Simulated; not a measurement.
Results of a calculation; reference values are marked as such.
Species: neutral roentgenium. Configuration: [Rn] 5f14 6d10 7s1 (a chosen configuration; the ground configuration is not known). Code: a radial shooting solver on a logarithmic mesh with Libxc functionals. Model: scalar-relativistic Kohn-Sham, r2SCAN, spin-polarised, spherical densities, finite nucleus; open shells are filled with parallel spins first (spin-orbit coupling, left out, can overturn this in heavy ions); meta-GGA in the generalised Kohn-Sham scheme; Fermi nuclear charge, rms radius 6.05 fm (estimated from 0.836 A^(1/3) + 0.57 fm).

Unscreened Slater integrals over Kohn-Sham orbitals (eV). They are taken over the spin-up orbitals.

\begin{tabular}{lr}
integral & value \\ \hline
F0(6d,6d) & 13.305 \\
F2(6d,6d) & 6.8860 \\
F4(6d,6d) & 4.5458 \\
F0(6d,7s) & 10.880 \\
G2(6d,7s) & 3.9249 \\
F0(6d,6p) & 15.695 \\
F2(6d,6p) & 7.4190 \\
G1(6d,6p) & 8.1928 \\
G3(6d,6p) & 5.1279 \\
F0(6d,5f) & 17.020 \\
F2(6d,5f) & 4.7809 \\
F4(6d,5f) & 2.3288 \\
G1(6d,5f) & 1.5806 \\
G3(6d,5f) & 1.4170 \\
G5(6d,5f) & 1.1424 \\
F0(7s,7s) & 9.6639 \\
F0(7s,6p) & 11.880 \\
G1(7s,6p) & 1.2891 \\
F0(7s,5f) & 12.442 \\
G3(7s,5f) & 0.48567 \\
F0(6p,6p) & 20.327 \\
F2(6p,6p) & 11.110 \\
F0(6p,5f) & 23.903 \\
F2(6p,5f) & 9.6187 \\
G2(6p,5f) & 4.6169 \\
G4(6p,5f) & 3.6804 \\
F0(5f,5f) & 33.651 \\
F2(5f,5f) & 17.155 \\
F4(5f,5f) & 11.443 \\
F6(5f,5f) & 8.5076 \\
\end{tabular}

Timing: the run behind this took 0.28 s of wall time on one thread (processor not recorded).
